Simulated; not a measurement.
All-electron atom: Pa X in [Hg] 6p2. Calculated with a radial shooting solver on a logarithmic mesh with Libxc functionals: scalar-relativistic Kohn-Sham, LDA (Slater exchange, VWN5 correlation), spin-polarised, spherical densities, finite nucleus; open shells are filled with parallel spins first (spin-orbit coupling, left out, can overturn this in heavy ions); Fermi nuclear charge, rms radius 5.6995 fm.

Radial electron density D(r) = 4 pi r^2 rho(r):

```
   r/bohr * D(r) (the largest magnitude, 178, reaches the edge; | marks zero)
0.0006368 |  *
0.0007354 |   *
0.0008493 |    *
0.0009808 |     *
 0.001133 |       *
 0.001308 |        *
 0.001511 |          *
 0.001745 |            *
 0.002015 |              *
 0.002327 |                 *
 0.002688 |                    *
 0.003104 |                       *
 0.003585 |                          *
  0.00414 |                             *
 0.004781 |                                *
 0.005566 |                                   *
 0.006428 |                                     *
 0.007423 |                                       *
 0.008573 |                                       *
 0.009901 |                                       *
  0.01143 |                                      *
  0.01321 |                                     *
  0.01525 |                                   *
  0.01761 |                                   *
  0.02034 |                                   *
  0.02349 |                                      *
  0.02713 |                                          *
  0.03133 |                                               *
  0.03618 |                                                    *
  0.04179 |                                                      *
  0.04826 |                                                     *
  0.05574 |                                                 *
  0.06437 |                                             *
  0.07434 |                                           *
  0.08585 |                                            *
  0.09915 |                                                *
   0.1145 |                                                    *
   0.1322 |                                                  *
   0.1527 |                                            *
   0.1764 |                                    *
   0.2037 |                               *
   0.2352 |                                *
   0.2717 |                                    *
   0.3138 |                                    *
   0.3624 |                               *
   0.4185 |                       *
   0.4833 |                *
   0.5626 |            *
   0.6498 |           *
   0.7504 |          *
   0.8667 |       *
    1.001 |     *
    1.156 |   *
    1.335 |  *
    1.542 | *
     1.78 |*
    2.056 *
    2.375 *
    2.743 *
    3.167 *
    3.658 *
    4.224 *
```

D(r) has 4 maxima, at r = 0.00878, 0.0431, 0.120, 0.297 bohr, and minima at 0.0176, 0.0761, 0.212 bohr, inside which lie 1.85, 10.88, 30.05 electrons.

The run behind this needed 0.27 s on one thread (processor not recorded).
